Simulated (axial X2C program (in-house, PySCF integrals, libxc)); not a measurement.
Spin–orbit effects along a row: molecules with Fr, HF

Calculated with an axial X2C code built on PySCF integrals, spin-free (one-electron X2C) or two-component (2c: spin–orbit coupling with atomic mean-field Coulomb and Gaunt terms, which also bring small scalar terms), in Dyall basis sets with cores contracted in-house; open shells are unrestricted.

Basis sets: B dyall-v3z, C dyall-v3z, Fr dyall-cv3z, Li dyall-cv3z, N dyall-av3z, O dyall-av3z.

```
molecule   spin-free state  Re (Å)  ωe (cm⁻¹)  De (eV)  2c state  Re 2c (Å)  ωe 2c (cm⁻¹)  De 2c (eV)
    LiFr    M_S = 0, Λ = 0   3.924      167.9    -0.06     Ω = 0      3.910         169.0       -0.05
     FrB    M_S = 1, Λ = 1   3.248      232.8     0.24     Ω = 2      3.243         233.1        0.20
     FrC  M_S = 3/2, Λ = 0   2.895      289.7     1.45   Ω = 3/2      2.886         291.6        1.46
     FrN    M_S = 1, Λ = 0   2.863      249.5    -0.67     Ω = 1      2.852         252.2       -0.66
     FrO  M_S = 1/2, Λ = 0   2.475      330.1     1.07   Ω = 1/2      2.466         332.5        1.08
```

**Question.** Work out the shifts from the spin-free to the two-component result.

**Answer.** 

| molecule | 2c state | ΔRe (Å) | Δωe (cm⁻¹) | ΔDe (eV) |
| --- | --- | --- | --- | --- |
| LiFr | Ω = 0 | -0.014 | 1.1 | 0.01 |
| FrB | Ω = 2 | -0.005 | 0.3 | -0.04 |
| FrC | Ω = 3/2 | -0.009 | 1.9 | 0.01 |
| FrN | Ω = 1 | -0.011 | 2.7 | 0.01 |
| FrO | Ω = 1/2 | -0.009 | 2.4 | 0.01 |

Shifts of one unit in the last digit are rounding.

Each entry is the lowest single determinant of a limited PBE0 search at one distance. De goes to single-determinant-based atoms at the same level (for ions the charge split of lowest energy) and is withheld (n/a) where an atom does not fit its ground term or J level. Main or longest-lived isotopes. One determinant is a doubtful description, or other states lie close, for FrB, FrC, FrN, FrO; these need not be ground states, and all values refer to the states named. Some open-shell Ω = 0 determinants are out of reach, so the Ω given for FrB, FrN need not be the lowest component. With several unpaired electrons the Ω given is that of one determinant, not necessarily of the lowest component. Some light 2c atoms are not at their ground J level, so De misses part of their lowering (0.04 eV or less). Where the atoms have a lower orbital projection than the molecule, De at mean-field level may be about a tenth of an eV too small.

Time and hardware: 10 timed runs behind this (inputs of 2 atoms) took 2.1 to 45 s of wall time each (median 8.4 s), on one thread of Arm Neoverse V1 or Arm Neoverse V2. The hosts were shared, so the times are rough.
